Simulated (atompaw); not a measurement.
# Logarithmic derivatives: Ti, PAW (atompaw)

```
Element                 : Ti
Generator               : atompaw 4.2.0.5
Type                    : PAW
Functional              : LDA (PW92)
Relativity              : scalar-relativistic
Frozen core             : [Ne]
Valence charge          : 12
Reference configuration : 3s2 3p6 3d2 4s0 4p0 (charge +2)
Partial waves           : 3s (bound): rc 1.60 bohr; 4s (bound, empty): rc 2.65 bohr; 3p (bound): rc 1.65 bohr; 4p (bound, empty): rc 2.65 bohr; 3d (bound): rc 2.65 bohr; 3d channel at 0.75 Ry: rc 2.65 bohr
Local potential         : bessel scheme, radius 2.65 bohr
Core correction         : smooth core density matched at 1.95 bohr
Augmentation charge     : besselshape compensation charge, radius 2.05 bohr; PAW radius 2.65 bohr; waves and projectors: custom rrkj gramschmidtortho
```

The phase is arctan(r·u′/u) with u = r·R(r), unwrapped; energies in Ry, scanned from -8 to 5 Ry. A pole is an energy at which the radial function vanishes at the test radius. The pseudo phase is shifted by a multiple of π to meet the all-electron one at the reference energy, and phase errors are pseudo minus all-electron; the curves can meet again beyond the range given. Levels narrower than the energy grid can be missing from the lists of poles.

For each channel, where are the poles, and over which energies does the pseudopotential scatter like the atom?

```tsv
channel	radius (bohr)	reference energy (Ry)	poles, all-electron	poles, pseudo	unbroken range about the reference energy with phases within 0.05 rad	phase error 1 Ry above the reference energy (rad)
s	2.65	-1.24	-5.72, 1.01	-5.72, 0.86	below 2.3	-0.009
p	2.65	-0.91	-3.97, 1.90	-3.97, 1.87	below 4.7	-0.004
d	2.65	-1.46	-1.24, 3.25	-1.23, 4.43	below 2.8	+0.018
```

Phases in the s channel:

| E (Ry) | all-electron | pseudo |
| --- | --- | --- |
| -8.00 | 1.415 | 1.414 |
| -7.52 | 1.408 | 1.406 |
| -7.04 | 1.399 | 1.397 |
| -6.56 | 1.387 | 1.385 |
| -6.08 | 1.361 | 1.359 |
| -5.60 | -1.720 | -1.722 |
| -5.12 | -1.768 | -1.770 |
| -4.64 | -1.791 | -1.793 |
| -4.16 | -1.815 | -1.818 |
| -3.68 | -1.847 | -1.850 |
| -3.20 | -1.891 | -1.895 |
| -2.72 | -1.960 | -1.964 |
| -2.24 | -2.086 | -2.090 |
| -1.76 | -2.377 | -2.381 |
| -1.28 | -3.212 | -3.212 |
| -0.80 | -4.121 | -4.125 |
| -0.32 | -4.449 | -4.457 |
| 0.16 | -4.589 | -4.600 |
| 0.64 | -4.668 | -4.683 |
| 1.12 | -4.723 | -4.743 |
| 1.60 | -4.769 | -4.796 |
| 2.08 | -4.811 | -4.851 |
| 2.56 | -4.857 | -4.919 |
| 3.04 | -4.915 | -5.025 |
| 3.52 | -5.000 | -5.237 |
| 4.00 | -5.157 | -5.846 |
| 4.48 | -5.550 | -6.955 |
| 4.96 | -6.581 | -7.418 |

Run time: the atompaw run behind this needed 2.2 s on one thread (processor not recorded).
